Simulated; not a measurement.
Coupled-cluster diagnostics for Al(NCO)3 (AlC3N3O3).

Geometry of the singlet (PBE0-D4/def2-SVP):

```xyz
10

Al    0.001    0.002   -0.002
N     1.043   -1.377    0.305
C     1.755   -2.322    0.515
O     2.446   -3.239    0.718
N    -0.731    0.864    1.341
C    -1.229    1.450    2.264
O    -1.713    2.018    3.159
N    -0.310    0.518   -1.650
C    -0.526    0.872   -2.778
O    -0.735    1.215   -3.872
```

Correlated methods freeze 14 core orbitals.

(1) Estimate the CCSD(T) correlation energy, the shares of MP2 and (T), T1 and the reference's ⟨S²⟩ for: charge 0, singlet, own geometry in def2-SVP; charge 1, doublet, vertical in def2-SVP; and the rough time on 4 threads of AMD EPYC 7R43 on a shared host.

Answers

(1) 
```
                          state     basis  correlation (eV)  MP2 share (%)  (T) share (%)     T1  ⟨S²⟩ (pure)  wall time                      remarks
charge 0, singlet, own geometry  def2-SVP           -39.754           96.1            3.9  0.019  0.00 (0.00)       34 s                            –
    charge 1, doublet, vertical  def2-SVP           -39.204           93.7            4.2  0.049  0.92 (0.75)    3.9 min  large T1, spin-contaminated
```
Customary marks for T1 are 0.02 (closed shells), 0.045 (open shells) and about 0.05 (3d metals). T1 exceeds 0.02 in 1 of 2 rows and 0.045 in 1; the higher it lies, the less the single-reference result can be trusted.
